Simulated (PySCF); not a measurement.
## Assignment exercise: C₄H₁₀OSi₂

Bonds (- single, = double, # triple, : aromatic): O1-C2, C2-C3, C3-C4, C4=C5, C5-Si6, Si6-Si7, Si7-C4. O1 carries H8; C2 carries H9, H10; C3 carries H11, H12; C5 carries H13; Si6 carries H14, H15; Si7 carries H16, H17.

[PySCF 2.14.0 with density-fitted response routines: shieldings: GIAO PBE0/pcSseg-1; coordinates at the GFN2-xTB level; one conformer; rapidly exchanging positions averaged; relativity neglected; gas phase]

Referencing at the same level of theory: 13C and 1H vs TMS.

**Question.** Assign these signals to the numbered atoms. 13C{1H} NMR (computed): δ 184.9 (C), 160.8 (CH), 61.6 (CH2), 48.3 (CH2).

**Answer.** 
```tsv
δ (ppm)	atoms	environment	reason
184.9	C4	fully substituted alkene carbon	–
160.8	C5	alkene CH	the olefinic region
61.6	C2	sp3 CH2 bonded to O	pulled downfield by the heteroatom
48.3	C3	allylic sp3 CH2	saturated and bonded to C and H only
```

**Question.** Assign these signals to the numbered atoms. 1H NMR (400 MHz, computed): δ 7.11 (t, 1H), 4.77 (m, 2H), 4.73 (m, 2H), 3.80 (t, 2H), 2.51 (t, 2H), 1.09 (br s, 1H).

**Answer.** 
```tsv
δ (ppm)	atoms	environment	reason
7.11	H13	hydrogen on an alkene CH	a vinylic proton, deshielded by the sp2 carbon and the C=C anisotropy
4.77	H16/H17	hydrogen on a silicon bonded to C, Si, in a 4-membered ring	–
4.73	H14/H15	hydrogen on a silicon bonded to C, Si, in a 4-membered ring	–
3.80	H9/H10	hydrogen on an sp3 CH2 bonded to O	its carbon carries O, an electronegative neighbour
2.51	H11/H12	hydrogen on an allylic sp3 CH2	allylic position
1.09	H8	hydrogen on an alcohol oxygen	labile proton, position sensitive to the medium
```

H16/H17 and H14/H15 lie closer than the usual error of such a calculation, so a measured spectrum could show them in the other order.

OH and NH positions are those of a molecule without intermolecular hydrogen bonds; in solution they move with solvent, concentration and temperature, and exchange usually removes their couplings. Shifts are as computed. Against solution values, carbons near 30 ppm lie about +3 ppm off and those near 130 ppm about +5 ppm. Of 1211 compounds with measured shifts, 218 miss one by over three times the rms of a fit or turn the order of signals round; such compounds aren't used in these exercises. No couplings were computed; multiplicities are counted from neighbouring protons, with m where these are inequivalent, close in shift, in a saturated or five-membered ring or joined by F or P, and br s for small geminal =CH2 splittings.

Run time: the PBE0/pcSseg-1 NMR shielding run behind this (17 atoms in its input) took 52 s of wall time on one thread of Arm Neoverse N1, with a peak memory of 0.83 GiB. The host was shared with other jobs.
